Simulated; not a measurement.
Pb12+, configuration [Xe] 4f14 5d1.5 6d0.5 (fractional occupations, a model configuration). Calculated with a radial shooting solver on a logarithmic mesh with Libxc functionals: Dirac Kohn-Sham, PBE, spin-unpolarised, spherical densities, finite nucleus; open shells are shared between the two j in proportion to 2j + 1; Fermi nuclear charge, rms radius 5.5012 fm.

Normalised radial functions P(r) = r R(r) (large component), r in bohr:

```
   r/bohr * 5p3/2, o 5d5/2 (the largest magnitude, 1.24, reaches the edge; | marks zero, & curves that meet)
 0.001967                             &
 0.002645                             &
 0.003556                             &
 0.004743                             o*
 0.006377                             o*
 0.008505                             o *
  0.01143                             o  *
  0.01537                             o   *
   0.0205                             |o    *
  0.02757                             | o    *
  0.03677                             |  o    *
  0.04943                             |    o*
  0.06646                             | *    o
  0.08864                        *    |        o
   0.1192                   *         |        o
    0.159                    *        |   o
   0.2137                        o    | *
   0.2873                o            |             *
   0.3832                 o           |            *
   0.5152                          * o|
   0.6872        *                    |              o
   0.9239  *                          |                        o
    1.242           *                 |                    o
    1.657                      *      |          o
    2.228                            *|  o
    2.971                             &
    3.994                             &
     5.37                             &
```

5p3/2: eigenvalue -284.16 eV, 3 radial nodes at r = 0.0719, 0.205, 0.495 bohr, <r> = 0.929 bohr, 90 % of the charge inside 1.31 bohr. 5d5/2: eigenvalue -213.52 eV, 2 radial nodes at r = 0.185, 0.521 bohr, <r> = 1.06 bohr, 90 % of the charge inside 1.52 bohr.

Timing: the run behind this took 0.17 s on one thread (processor not recorded).
